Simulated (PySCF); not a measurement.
A structure optimised at PBE0-D3(BJ)/def2-SVP (Å):
```
C 
C   1  1.5010
O   2  1.2152  1  122.07
Si  2  1.9361  1  122.30  3  -179.78
O   4  1.6446  2  105.37  1  -179.64
Si  5  1.6781  4  141.40  2    -2.37
Si  6  2.3467  5  111.30  4   -67.28
H   1  1.0991  2  110.37  3     1.04
H   1  1.1026  2  109.89  3   122.59
H   1  1.1027  2  109.82  3  -120.35
H   4  1.4927  2  110.11  1   -59.47
H   4  1.4935  2  109.57  1    60.53
H   6  1.4920  5  111.64  4    59.73
H   6  1.4964  5  105.32  4   176.09
H   7  1.4932  6  112.82  5    55.20
H   7  1.4981  6  109.28  5   -65.30
H   7  1.4976  6  109.47  5   176.67
```
Z-matrix in Å and degrees, rows numbered from 1.

Charge 0, singlet.

Question: Read off the bonds between heavy atoms and their formal orders.

Answer: C1–C2 (single); C2–O3 (double); C2–Si4 (single); Si4–O5 (single); O5–Si6 (single); Si6–Si7 (single). Hydrogens: H8, H9, H10 on C1; H11, H12 on Si4; H13, H14 on Si6; H15, H16, H17 on Si7.

Question: Which species is it?

Answer: `CC(=O)[SiH2]O[SiH2][SiH3]`, C2H10O2Si3. Among its features: Si–H bond, siloxane link and C–Si bond.

Question: What is the point group of this geometry?

Answer: C1 (no symmetry element, even within 0.4 Å).

Question: Classify the heavy atoms.

Answer: C1: methyl carbon next to a carbonyl; C2: carbonyl carbon; O3: carbonyl oxygen; Si4: oxygen-bound silicon; O5: siloxane oxygen; Si6: oxygen-bound silicon; Si7: SiH3 silicon.

Question: What is the arrangement about C1?

Answer: It has 4 neighbours (C2, H8, H9, H10) and is tetrahedral (angles from 106.7° to 110.4°).

Question: What is the arrangement about Si4?

Answer: It has 4 neighbours (C2, O5, H11, H12) and is distorted tetrahedral (angles from 105.4° to 111.3°).

All values are computed, not measured.

Time and hardware: a run of the PBE0-D3(BJ)/def2-SVP geometry optimisation behind this (17 atoms in its input) took 94 s (wall time) on one thread of Arm Neoverse V2, with a peak memory of 0.65 GiB. The host was shared with other jobs.
